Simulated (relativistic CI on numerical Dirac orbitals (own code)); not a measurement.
# What each ingredient does to the levels of Bk48+

Base calculation: Dirac-Coulomb-Breit CI, KLI orbitals optimised for each configuration, model QED (radiative potential, 1s self-energy scaled to tabulated hydrogen-like ionisation energies), unscaled Slater integrals.

Configuration list (outside the closed core [Ar] 3d10): 4s2 4p6 4d10 4f3, 4s2 4p6 4d9 4f4, 4s2 4p6 4d10 4f2 5s, 4s2 4p5 4d10 4f4, 4s2 4p6 4d10 4f2 5p, 4s2 4p6 4d10 4f 5s2, 4s2 4p4 4d10 4f5, 4s 4p6 4d10 4f4, 4s2 4p6 4d10 4f 5s 5p, 4s2 4p6 4d9 4f3 5s, 4s2 4p6 4d10 4f2 5d, 4s2 4p6 4d10 4f 5p2, 4s2 4p6 4d9 4f2 5s2, 4s2 4p6 4d10 4f 5s 5d, 4s2 4p6 4d10 4f2 5f, 4s2 4p6 4d9 4f3 5p, 4p6 4d10 4f5, 4s2 4p6 4d10 4f 5p 5d, 4s2 4p6 4d10 4f2 5g, 4s2 4p6 4d10 4f2 6s, 4s2 4p6 4d10 4f 5d2, 4s2 4p5 4d10 4f3 5s, 4s2 4p5 4d10 4f2 5s2, 4s2 4p6 4d10 4f2 6p, 4s2 4p6 4d10 4f2 6d, 4s2 4p6 4d10 4f2 6g, 4s 4p6 4d10 4f2 5s2, 4s2 4p6 4d10 4f2 7s, 4p6 4d10 4f4 5s. Levels of other configurations are missing.

Variants: (1) valence Slater integrals scaled by 0.9; (2) one mean potential for all configurations; (3) only the first configuration. Shifts of the energy above 4s2 4p6 4d10 4f3 4I°_9/2, in cm⁻¹, for the lowest level and the first level of each name with at least 55 % of one term (blank where a level changes its place among those of its configuration and J or its character, or is not in the variant):

```
                    Level    Base    Δ(1)  Δ(2)   Δ(3)
 4s2 4p6 4d10 4f3 4I°_9/2       0       0     0      0
4s2 4p6 4d10 4f3 4I°_11/2  143035   +1482  -180   -411
 4s2 4p6 4d10 4f3 4F°_5/2  203472   -4121  -174  +2076
 4s2 4p6 4d10 4f3 4G°_7/2  236108   -6720  -181  +2673
 4s2 4p6 4d10 4f3 4D°_1/2  257619   -9400  -174  +3057
4s2 4p6 4d10 4f3 4I°_13/2  315684    -947  -349   -227
4s2 4p6 4d10 4f3 2H°_11/2  359209   -4536  -356  +1206
 4s2 4p6 4d10 4f3 2D°_5/2  389824   -6834  -359  +1883
 4s2 4p6 4d10 4f3 2P°_1/2  407869   -8634  -355  +2271
4s2 4p6 4d10 4f3 2I°_13/2  413856   -9947  -361  +1011
4s2 4p6 4d10 4f3 2L°_17/2  421511  -10813  -363  +1530
```

At this charge energies of transitions that change n are usually good to better than 1 %, and those within a shell (Δn = 0) to a few per cent.

Ionisation energy from the two ground configurations alone: base 2523.88 eV; valence Slater integrals scaled by 0.9 2523.3 eV. The NIST ASD value (theoretical) is 2490 eV.

LS names give the leading component of a level, which can be under half, so a name can repeat, a term be missing and a line seem to break the LS rules.

Cost: 4 timed runs behind this took 0.14 to 20 s of wall time each, on one thread (processor not recorded).
